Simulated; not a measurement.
Reaction (ligand exchange at the Si–C bond): `BOC(O)[SiH3]` + `CCO` → `CCO[SiH3]` + `BOCO`

Isolated molecules relaxed with PBE0-D4/def2-TZVP; ΔE leaves out vibrations. CCSD(T)/CBS adds triple-zeta CCSD(T) − MP2 to the extrapolated MP2 energy (def2 sets, frozen cores). DFT in def2-TZVPP. Each species was taken in one conformer, which may not be the lowest.

| level | ΔE (kJ/mol) |
| --- | --- |
| RPA@PBE/def2-TZVPP | -119.2 |
| MP2/def2-SVP | -118.1 |
| CCSD/def2-SVP | -116.2 |
| SCS-MP2/def2-TZVPP | -127.4 |
| CCSD(T)/def2-TZVPP | -120.2 |
| MP2/def2-QZVPP | -124.3 |
| HF/CBS(def2) | -144.0 |
| MP2/CBS(def2) | -123.6 |

Problem. What does CCSD(T)/CBS give? (Best estimate.)

Solution. The calculation gave: -119.3 kJ/mol. The listed levels differ from it by 0.1, 1.2, 3.1, -8.1, -0.9, -5.0, -24.7, -4.3 kJ/mol.

Problem. What do rigid-rotor, harmonic-oscillator terms from PBE0-D4/def2-TZVP frequencies (298.15 K, 1 bar) make of the CCSD(T)/CBS value? (Best estimate.)

Solution. The calculation gave: ΔZPE = +4.4 kJ/mol, ΔH = -115.4 kJ/mol, ΔS = 7 J/(mol·K), ΔG = -117.5 kJ/mol. Modes under 50 cm⁻¹ make the entropy rough.

Largest T1 diagnostic among the species: 0.014.

From r2SCAN to r2SCAN0 (25 % exact exchange), in def2-TZVPP and without D4, ΔE moves by −3.4 kJ/mol. In def2-TZVPP, CCSD(T) changes the Hartree–Fock value by +22.5 kJ/mol (the triples alone add +3.1 kJ/mol) and MP2 changes it by +18.2 kJ/mol. At CCSD(T), def2-SVP lies +5.4 kJ/mol from the extrapolated value and def2-TZVPP −0.9 kJ/mol.

CCSD(T)/CBS has its own doubt, a few kJ/mol and more with outer-core shells, so smaller differences from it don't rank the levels.

Wall-clock times of runs on species here (9 to 12 atoms): PBE0-D4/def2-TZVPP single point (4 runs), 2.2 to 3.1 s each; PBE0-D4/def2-TZVP relaxation (4 runs), 14 to 28 s each; MP2/def2-QZVPP single point (4 runs), 15 to 24 s each; PBE0-D4/def2-TZVP vibrational analysis (4 runs), 63 s to 2.7 min each. They ran on 2 to 4 threads of Arm Neoverse V1 or Intel Xeon Platinum 8375C (where recorded). Some hosts were shared, and the program was a development build.
